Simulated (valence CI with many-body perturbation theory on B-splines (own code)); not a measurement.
## Lv LXXXV: magnetic and hyperfine properties of the levels

Computed by configuration interaction combined with many-body perturbation theory (CI+MBPT): four valence electrons over a frozen Dirac-Fock core [Ar] 3d10, radial functions for each j: 11 s, 11 p, 9 d, 7 f, 5 g, 2 h, 1 i, with the one-electron correlation potential Σ1 (screened to all orders), the two-electron term Σ2, the three-electron term Σ3, Breit, model QED; selected single and double excitations, second order for the rest (own B-spline code, finite nucleus).

No measured spectrum was set against this ion. As an estimate, large intervals hold to a few tenths of a per cent, small ones and those within an open d or f shell to about a per cent. The start configuration was taken from a lighter ion of the sequence.

A/g_I is the dipole constant over the nuclear g factor μ/I (μ in nuclear magnetons, uniformly magnetised nucleus), B/Q the quadrupole constant per barn. Both hold the static response of the core; the bare values leave it out. Large factors of s and p1/2 electrons are usually good to 5 to 10 %; those of open d and f shells near neutrality can be off by tens of per cent, and small factors of p3/2, d and f electrons come from cancelling terms and can be off by a factor of two or in sign, in half-filled shells by more. B is blank for J = 1/2, where it vanishes, and for nearly pure S terms. Energies count from the lowest level. Levels with J = 0 are left out.

Levels are named by their leading jj configuration (3d3/2^4 stands for four electrons in 3d with j = 3/2), which in mixed levels can hold well under half, so a name can repeat and another be missing. Letters in brackets count levels of one name in rising energy.

| Level | E (Ry) | g | A/g_I (MHz) | A/g_I bare | B/Q (MHz/b) | B/Q bare |
| --- | --- | --- | --- | --- | --- | --- |
| (4s^2 4p1/2 4p3/2) J=1 | 86.46 | 1.487 | -2900000 | -2840000 | 432000 | 423000 |
| (4s^2 4p1/2 4p3/2) J=2 | 86.96 | 1.151 | 3580000 | 3490000 | 839000 | 821000 |
| (4s 4p1/2^2 4p3/2) J=2 | 102.59 | 1.491 | 7310000 | 7130000 | 844000 | 826000 |
| (4s 4p1/2^2 4p3/2) J=1 | 104.43 | 1.124 | -6470000 | -6320000 | 453000 | 444000 |
| (4s^2 4p1/2 4d3/2) J=2 | 109.30 | 0.748 | 3470000 | 3390000 | 182000 | 179000 |
| (4s^2 4p1/2 4d3/2) J=1 | 111.99 | 0.836 | -3250000 | -3170000 | 92000 | 90800 |
| (4s^2 4p1/2 4d5/2) J=2 | 125.60 | 1.277 | -2090000 | -2040000 | 116000 | 112000 |
| (4s 4p1/2^2 4d3/2) J=1 | 125.61 | 0.473 | -6850000 | -6680000 | 83000 | 81900 |
| (4s^2 4p1/2 4d5/2) J=3 | 125.80 | 1.096 | 2270000 | 2220000 | 129000 | 125000 |
| (4s 4p1/2^2 4d3/2) J=2 | 126.20 | 1.095 | 7190000 | 7020000 | 164000 | 162000 |
| (4s 4p1/2^2 4d5/2) J=3 | 141.57 | 1.322 | 4710000 | 4600000 | 127000 | 123000 |
| (4s 4p1/2^2 4d5/2) J=2 | 142.67 | 1.041 | -4610000 | -4490000 | 104000 | 101000 |
| (4s^2 4p1/2 4f5/2) J=3 | 149.34 | 0.809 | 2240000 | 2200000 | 48800 | 42900 |
| (4s^2 4p1/2 4f5/2) J=2 | 150.33 | 0.875 | -2180000 | -2120000 | 27300 | 22900 |
| (4s^2 4p1/2 4f7/2) J=3 | 154.78 | 1.191 | -1570000 | -1530000 | 37000 | 27900 |
| (4s^2 4p1/2 4f7/2) J=4 | 154.86 | 1.069 | 1680000 | 1640000 | 34700 | 24600 |
| (4s 4p1/2^2 4f5/2) J=2 | 165.70 | 0.647 | -4670000 | -4550000 | 19400 | 15100 |
| (4s 4p1/2^2 4f5/2) J=3 | 165.97 | 1.042 | 4710000 | 4600000 | 26800 | 21400 |
| (4s 4p1/2^2 4f7/2) J=4 | 170.87 | 1.240 | 3560000 | 3480000 | 19100 | 9260 |
| (4s 4p1/2^2 4f7/2) J=3 | 171.45 | 1.013 | -3470000 | -3380000 | 17600 | 8880 |
| (4s^2 4p3/2^2) J=2 | 173.95 | 1.316 | 345000 | 331000 | 29200 | 28700 |
| (4s 4p1/2 4p3/2^2) J=2 [a] | 188.23 | 1.545 | 3780000 | 3680000 | 82600 | 80900 |
| (4s 4p1/2 4p3/2^2) J=3 | 189.56 | 1.313 | 7110000 | 6930000 | 11100 | 11100 |
| (4s 4p1/2 4p3/2^2) J=1 [a] | 191.42 | 1.303 | 4710000 | 4600000 | -581000 | -568000 |
| (4s 4p1/2 4p3/2^2) J=2 [b] | 191.46 | 1.084 | 462000 | 445000 | -41800 | -41100 |
| (4s 4p1/2 4p3/2^2) J=1 [b] | 191.69 | 1.321 | 6090000 | 5930000 | 502000 | 492000 |
| (4s^2 4p3/2 4d3/2) J=2 | 198.02 | 1.047 | 157000 | 152000 | -16600 | -16200 |
| (4s^2 4p3/2 4d3/2) J=3 | 198.21 | 1.061 | 312000 | 305000 | 1010000 | 992000 |
| (4s^2 4p3/2 4d3/2) J=1 | 198.33 | 1.074 | 356000 | 347000 | -412000 | -404000 |
| (4p1/2^2 4p3/2^2) J=2 | 207.52 | 1.302 | 554000 | 531000 | 30100 | 29600 |
| (4s 4p1/2 4p3/2 4d3/2) J=1 [a] | 210.74 | 1.087 | 2300000 | 2240000 | -397000 | -389000 |
| (4s 4p1/2 4p3/2 4d3/2) J=2 [a] | 210.81 | 1.054 | 1950000 | 1900000 | -113000 | -111000 |
| (4s 4p1/2 4p3/2 4d3/2) J=3 [a] | 211.22 | 1.102 | 4060000 | 3960000 | 400000 | 393000 |
| (4s^2 4p3/2 4d5/2) J=4 | 211.53 | 1.235 | 169000 | 164000 | 1020000 | 998000 |

Cost: the run behind this needed 10 min (wall time) on one thread of AMD EPYC 7571. The host was shared with other jobs.
